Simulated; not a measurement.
One change: `BN(C=C)[SiH2]C` becomes `BN([SiH2]C)[SiH](C)C`.

PBE0-D4/def2-TZVP geometries, multiplicity 1. Each molecule was computed in one conformer, which needn't be the lowest.

| property | `BN(C=C)[SiH2]C` |
| --- | --- |
| HOMO energy (B3LYP/def2-TZVPP) / eV | -6.73 |
| LUMO energy (PBE/def2-TZVPP) / eV | -1.57 |
| HOMO energy (PBE0/def2-TZVPP) / eV | -6.95 |
| HOMO energy (ωB97M-V/def2-TZVPP) / eV | -9.13 |
| size of the dipole moment (PBE/def2-TZVPP) / D | 1.54 |
| HOMO–LUMO gap (PBE/def2-TZVPP) / eV | 4.36 |

Q: Give the same properties after the change, and the shifts. (Best estimate.)

A: the program gave:
```csv
property,`BN([SiH2]C)[SiH](C)C`,shift
HOMO energy (B3LYP/def2-TZVPP) / eV,-7.76,-1.03
LUMO energy (PBE/def2-TZVPP) / eV,-1.30,0.27
HOMO energy (PBE0/def2-TZVPP) / eV,-7.97,-1.02
HOMO energy (ωB97M-V/def2-TZVPP) / eV,-10.22,-1.09
size of the dipole moment (PBE/def2-TZVPP) / D,1.86,0.32
HOMO–LUMO gap (PBE/def2-TZVPP) / eV,5.46,1.10
```

With PBE0 the HOMO falls by 1.02 eV and the LUMO rises by 0.27 eV, so the gap widens by about 1.29 eV. PBE moves the HOMO by -0.83 eV and ωB97M-V by -1.09 eV. Dipoles are sizes alone; their direction can turn.

Positive LUMOs are unbound, so they and the gaps depend on the basis.

B3LYP here is the variant with VWN-RPA as its local correlation; programs differ in this.

Wall-clock times of runs on species here (16 to 21 atoms): PBE0-D4/def2-TZVPP single point (2 runs), 5.5 to 9 s each on 4 threads, plus one NVIDIA H100 GPU for one of the runs; PBE0-D4/def2-TZVP vibrational analysis, 5.8 min on 4 threads. They ran on AMD EPYC 7R13 or Arm Neoverse V2. The hosts and some GPUs were shared, and the program was a development build.
